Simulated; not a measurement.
`BBC(C)=O` + `O=C[SeH]` → `B[Se]C=O` + `BC(C)=O` at 400 K and 1 bar (cleavage of the B–B bond).

Isolated molecules relaxed with PBE0-D4/def2-TZVP; ΔE leaves out vibrations. CBS: MP2 limit from def2 TZ/QZ plus the TZ coupled-cluster correction, frozen cores. For Se outer-core shells are correlated without core-valence functions, which leaves a few kJ/mol of doubt a bond. Scalar relativity is left out up to krypton. Each species was taken in one conformer, which may not be the lowest. Close contacts that the SMILES don't draw, and that count in the energies: O···B 1.75 Å in `BC(C)=O`.

```csv
species,CCSD(T)/CBS energy (Eh),H − E (kJ/mol),S (J/(mol·K))
`BBC(C)=O`,-204.41066,237.5,372.5
`O=C[SeH]`,-2515.10866,88.1,296.4
`B[Se]C=O`,-2540.51661,130.3,334.7
`BC(C)=O`,-179.04037,201.2,317.5
```

H − E and S are ideal-gas, rigid-rotor, harmonic terms from PBE0-D4/def2-TZVP, for one conformer and one mirror image of each species. 1 Eh = 2625.50 kJ/mol, R = 8.31446 J/(mol·K).

Q: By hand: ΔE, ΔH, ΔS and ΔG.

A: ΔE = (-2540.51661) + (-179.04037) − (-204.41066) − (-2515.10866) = -0.03766 Eh = -98.9 kJ/mol. Δ(H − E) = 130.3 + 201.2 − 237.5 − 88.1 = 5.9, so ΔH = -93.0 kJ/mol. ΔS = 334.7 + 317.5 − 372.5 − 296.4 = -16.7 J/(mol·K). ΔG = -93.0 − 400 × (-16.7)/1000 = -86.3 kJ/mol.

Q: By hand: the equilibrium constant, and the temperature at which ΔG would vanish if ΔH and ΔS stayed fixed.

A: log₁₀ K = −ΔG/(RT ln 10) = 11.3. ΔG = 0 at ΔH/ΔS = 5569 K, far beyond where these terms or the molecules hold.

ΔH outweighs TΔS. A doubt of 5 kJ/mol in ΔE shifts log₁₀ K by 0.7 here. Other conformers and mirror images would add mixing entropy, several J/(mol·K) or more a flexible species. These are equilibria of isolated gas molecules and say nothing of rates. Largest T1 diagnostic: 0.019 (customary marks: 0.02 for closed shells, 0.045 for open ones).

Wall times of runs on species here (5 to 11 atoms): PBE0-D4/def2-TZVP relaxation (4 runs), 23 to 57 s each; PBE0-D4/def2-TZVP vibrational analysis (4 runs), 69 s to 3.7 min each. They ran on 2 threads of various Arm Neoverse processors. The hosts were shared, so the times are rough. The program was a development build.
